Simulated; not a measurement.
Values are calculated unless marked as measured or tabulated.
Task: All-electron atom: U IV in [Rn] 5f2 6d1 (not the ground configuration). Level of theory: scalar-relativistic Kohn-Sham, PBE, spin-polarised, spherical densities, point nucleus; open shells are filled with parallel spins first (spin-orbit coupling, left out, can overturn this in heavy ions) (a radial shooting solver on a logarithmic mesh with Libxc functionals). Some entries of the table are withheld. Estimate them.

orbital  occ.  eigenvalue (eV)  <r^2> (bohr^2)  <1/r> (bohr^-1)
1s down     1        -116138.5       0.0002612            123.1
1s up       1        -116138.5       0.0002612            123.1
2s up       1        -21737.33        0.003904            28.98
2s down     1        -21737.31        0.003904            28.98
2p up       3        -18050.31        0.003497            24.15
2p down     3        -18050.29        0.003497            24.15
3s up       1        -5509.401         0.02501            10.68
3s down     1        -5509.203         0.02501            10.68
3p up       3        -4486.487         0.02686            9.319
3p down     3        -4486.279         0.02686            9.319
3d up       5        -3602.430         0.02237            8.647
3d down     5        -3602.262         0.02236            8.647
4s up       1        -1424.900          0.1155            4.657
4s down     1        -1424.757          0.1155            4.657
4p up       3        -1090.929          0.1350            4.093
4p down     3        -1090.810          0.1350            4.092
4d up       5        -755.8976          0.1474            3.697
4d down     5        -755.7658          0.1474            3.697
4f up       7        -400.8499          0.1472            3.353
4f down     7        -400.6466          0.1472            3.353
5s up       1        -338.4389          0.4967            2.097
5s down     1        -337.7348          0.4958            2.100
5p up       3        -235.3456          0.6322            1.808
5p down     3        -234.4160          0.6306            1.811
5d up       5        -126.9373          0.8798            1.501
5d down     5        -125.7628          0.8768            1.505
6s up       1         -74.3099           2.340           0.9097
6s down     1         -72.8256           2.341           0.9095
6p up       3         -48.6115           3.428              (1)
6p down     3         -47.1685           3.442              (2)
5f up       2         -29.8817           2.190           0.9714
5f down     0         -28.4442           2.197           0.9727
6d up       1         -24.2070           6.817           0.5153
6d down     0         -22.9693           6.946           0.5100

Result: 
(1) 6p up <1/r> (bohr^-1): 0.7371
(2) 6p down <1/r> (bohr^-1): 0.7358

Time and hardware: the run behind this needed 0.3 s (wall time) on one thread (processor not recorded).
